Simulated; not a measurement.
The neptunium ion Np+, configuration [Rn] 5f1.5 6d1 7s1 7p2.5 (fractional occupations, a model configuration). Method: scalar-relativistic Kohn-Sham, BLYP, spin-unpolarised, spherical densities, finite nucleus; Fermi nuclear charge, rms radius 5.7436 fm; computed with a radial shooting solver on a logarithmic mesh with Libxc functionals.

Unscreened Slater integrals over Kohn-Sham orbitals (hartree).

| integral | value |
|---|---|
| F0(7p,7p) | 0.21912 |
| F2(7p,7p) | 0.12117 |
| F0(7p,7s) | 0.24266 |
| G1(7p,7s) | 0.13954 |
| F0(7p,6d) | 0.26010 |
| F2(7p,6d) | 0.10132 |
| G1(7p,6d) | 0.051081 |
| G3(7p,6d) | 0.041036 |
| F0(7p,5f) | 0.28055 |
| F2(7p,5f) | 0.054397 |
| G2(7p,5f) | 0.013520 |
| G4(7p,5f) | 0.012445 |
| F0(7s,7s) | 0.28170 |
| F0(7s,6d) | 0.31588 |
| G2(7s,6d) | 0.10530 |
| F0(7s,5f) | 0.35283 |
| G3(7s,5f) | 0.022774 |
| F0(6d,6d) | 0.38393 |
| F2(6d,6d) | 0.20616 |
| F4(6d,6d) | 0.13900 |
| F0(6d,5f) | 0.46616 |
| F2(6d,5f) | 0.16557 |
| F4(6d,5f) | 0.090397 |
| G1(6d,5f) | 0.088041 |
| G3(6d,5f) | 0.070001 |
| G5(6d,5f) | 0.054043 |
| F0(5f,5f) | 0.74071 |
| F2(5f,5f) | 0.37390 |
| F4(5f,5f) | 0.24546 |
| F6(5f,5f) | 0.18059 |

Derived for the open shells (J is the average intra-shell exchange parameter used in DFT+U). 5f: F4/F2 = 0.656, F6/F2 = 0.483, J = (286 F2 + 195 F4 + 250 F6)/6435 = 0.03107 hartree. 6d: Racah B = F2/49 - 5 F4/441 = 0.002631 hartree, C = 35 F4/441 = 0.01103 hartree, C/B = 4.19, F4/F2 = 0.674, J = (F2 + F4)/14 = 0.02465 hartree. 7p: J = F2/5 = 0.02423 hartree.

Timing: the run behind this took 0.2 s (wall time) on one thread (processor not recorded).
